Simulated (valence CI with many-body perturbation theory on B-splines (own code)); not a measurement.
The numbers below are computed, except where a source is named.
## Sensitivity of CI+MBPT for Rf97+

Method: configuration interaction combined with many-body perturbation theory (CI+MBPT): five valence electrons over a frozen Dirac-Fock core [He], a basis of 6 s, 6 p, 5 d, 3 f, 1 g functions for each j, with the one-electron correlation potential Σ1, the two-electron term Σ2, the three-electron term Σ3, Breit, model QED; selected CI, second order for the rest, scaled by the run's own slope (own B-spline code, finite nucleus).

The last digits are not significant, and no measured levels were compared; by estimate large intervals hold to a few tenths of a per cent, small ones and those within an open d or f shell to about a per cent. Among the levels kept, up to 1700 cm⁻¹ of a level comes from second order outside the variational space, and about a tenth of that is noise between levels of different J, which matters for small intervals.

The reference run has the lowest level (2s^2 2p1/2^2 2p3/2) J=3/2 and an ionisation energy of 34613.6 eV. Its largest variational space holds 10000 state functions.

Levels are named by their leading jj configuration (3d3/2^4 stands for four electrons in 3d with j = 3/2), which in mixed levels can hold well under half, so a name can repeat and another be missing. Letters in brackets count levels of one name in rising energy.

Changed runs:
A. scale of Σ1 1 → 0
B. logarithmic knot step 0.27 → 0.33
C. Breit term on → off
D. Davidson iteration limit 60 → 2 (bad on purpose)

Excitation energies of the reference run in × 10³ cm⁻¹, and shifts in cm⁻¹:

```csv
Level,Reference,A,B,C,D
(2s^2 2p1/2 2p3/2^2) J=3/2,59683,-5795,-50,+746354,0
(2s^2 2p1/2 2p3/2^2) J=5/2,59813,-5791,-50,+982628,0
(2s^2 2p1/2 2p3/2^2) J=1/2,60612,-5802,-50,+675614,0
(2s 2p1/2^2 2p3/2^2) J=5/2,64548,+173,-18,+367260,0
(2s 2p1/2^2 2p3/2^2) J=1/2,65988,+160,-18,+103776,+0.1
(2s 2p1/2^2 2p3/2^2) J=3/2,66008,+167,-18,+240667,+0.1
(2s^2 2p3/2^3) J=3/2,120627,-11595,-99,+1420927,+0.1
(2s 2p1/2 2p3/2^3) J=3/2 [a],124743,-5645,-65,+941021,+0.1
(2s 2p1/2 2p3/2^3) J=5/2,125068,-5631,-67,+1222478,+0.1
(2s 2p1/2 2p3/2^3) J=3/2 [b],126119,-5640,-66,+1056853,+0.2
(2s 2p1/2 2p3/2^3) J=1/2,126125,-5640,-67,+933776,+0.1
(2p1/2^2 2p3/2^3) J=3/2,131501,+261,-34,+441164,+4.7
Ionisation energy (eV),34613.6,-0.28,-0.0003,+35.0,0
```

Run D: The Davidson iterations stopped at their limit.

Cost: 5 timed runs behind this (1 unconverged or failed) lasted 7.3 to 8.8 s of wall time each (median 8.2 s), on one thread of Arm Neoverse V2. The hosts were shared with other jobs.
